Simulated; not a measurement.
Reactions of CH6S2Si (`C[SiH2]SS`).

Isolated molecules relaxed with PBE0-D4/def2-TZVP; ΔE leaves out vibrations. CBS: MP2 limit from def2 TZ/QZ plus the TZ coupled-cluster correction, frozen cores. This one scheme is used for every species. DFT in def2-TZVPP. def2 core potentials past Kr. For W outer-core shells are correlated without core-valence functions, which leaves a few kJ/mol of doubt a bond. Each species was taken in one conformer, which may not be the lowest. Close contacts that the SMILES don't draw, and that count in the energies: Cl···B 2.13 Å in `BC(C)Cl`; Cl···B 2.30 Å in `CBC(C)Cl`.

```tsv
reaction	B2PLYP (kcal/mol)	PBE-D4 (kcal/mol)	r2SCAN-D4 (kcal/mol)	CCSD/CBS(def2) (kcal/mol)	CCSD(T)/CBS(def2) (kcal/mol)
`C[SiH2]SS` + `BC(C)Cl` → `[SiH3]SS` + `CBC(C)Cl`	0.6	1.3	1.1	0.4	0.8
`C[SiH2]SS` + `C=C(O)Cl` → `SS[SiH2]Cl` + `C=C(C)O`	-31.8	-29.3	-30.9	-32.9	-32.2
`C[SiH2]SS` + `OC(F)F` → `C[SiH2]OC(F)F` + `SS`	-6.2	-1.8	-4.7	-6.1	-5.1
`C[SiH2]SS` + `C=COBO` → `O[SiH2]SS` + `C=COBC`	8.8	9.7	9.0	8.2	8.3
`C[SiH2]SS` + `BS` → `BS[SiH2]C` + `SS`	2.4	3.0	2.7	2.1	2.4
`C[SiH2]SS` + `C#CCCN` → `C#CC[SiH2]C` + `NCSS`	10.4	8.4	9.0	11.8	11.2
`C[SiH2]SS` + `BSCS` → `SC[SiH2]SS` + `BSC`	2.8	3.5	3.3	2.5	2.8
`C[SiH2]SS` + `[F][AlH][F]` → `C[SiH2][Al]([F])[F]` + `SS`	13.5	11.1	13.4	13.8	14.2
`C[SiH2]SS` + `F[SiH]1[CH2][AlH]1` → `F[SiH2]SS` + `C[SiH]1[CH2][AlH]1`	0.3	0.5	0.3	0.3	0.2
`C[SiH2]SS` + `[OH][W]([OH])([OH])([OH])=[S]` → `C[O][W]([OH])([OH])([OH])=[S]` + `[SiH3]SS`	18.4	19.3	20.0	20.1	19.9
```

Largest T1 diagnostic: 0.022, for `[OH][W]([OH])([OH])([OH])=[S]`.

Wall-clock times of runs on species here (4 to 13 atoms): PBE-D4/def2-TZVPP single point (28 runs), 0.65 to 8 s each on 2 to 4 threads, plus one NVIDIA H100 GPU for 2 of the runs; PBE0-D4/def2-TZVP vibrational analysis (21 runs), 8 s to 4.3 min each on 2 to 4 threads, plus one NVIDIA H100 GPU for 2 of the runs. They ran on various AMD EPYC, Arm Neoverse and Intel Xeon processors (where recorded). Some hosts and some GPUs were shared with other jobs. The program was a development build.
